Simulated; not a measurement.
Diborane 1,2-di Et (C4H14B2). Total charge 0; singlet. Geometry B3LYP-D4/def2-SVP; atoms count from 1.

```xyz
20

B     0.3216   -1.0342   -0.7332
B    -1.0857    0.0911   -0.7400
C     1.5350   -0.9105    0.2798
C     2.8800   -0.6935   -0.4320
C    -1.2476    1.2938    0.2804
C    -2.4941    1.1497    1.1685
H     0.3048   -1.9046   -1.5696
H     0.0791    0.1098   -1.3823
H    -1.9336   -0.1302   -1.5704
H    -0.8591   -1.0726   -0.1218
H     1.3721   -0.1109    1.0222
H     1.5831   -1.8528    0.8578
H     3.7211   -0.6572    0.2795
H     2.8892    0.2547   -0.9961
H     3.0896   -1.5008   -1.1529
H    -0.3526    1.4211    0.9126
H    -1.3341    2.2247   -0.3112
H    -3.4117    1.0569    0.5647
H    -2.6240    2.0149    1.8390
H    -2.4330    0.2505    1.8050
```

Another isomer (singlet) lies 0.95 eV lower at PBE0-D4/def2-TZVP; other spin states weren't run for this one.

Question: Estimate the Mulliken populations from the PBE0/def2-TZVP orbitals of the program.

Answer: 
```tsv
atom	charge (e)
B1	-0.17
B2	-0.17
C3	-0.24
C4	-0.36
C5	-0.24
C6	-0.36
H7	0.03
H8	0.15
H9	0.03
H10	0.15
H11	0.10
H12	0.11
H13	0.13
H14	0.12
H15	0.13
H16	0.10
H17	0.11
H18	0.13
H19	0.13
H20	0.12
```
Mulliken values depend strongly on the basis.

Question: And the Mayer bond orders between heavy atoms (over 0.3)?

Answer: B1–B2 0.61 (1.80 Å); B1–C3 1.04 (1.59 Å); B2–C5 1.04 (1.59 Å); C3–C4 0.98 (1.54 Å); C5–C6 0.98 (1.54 Å).
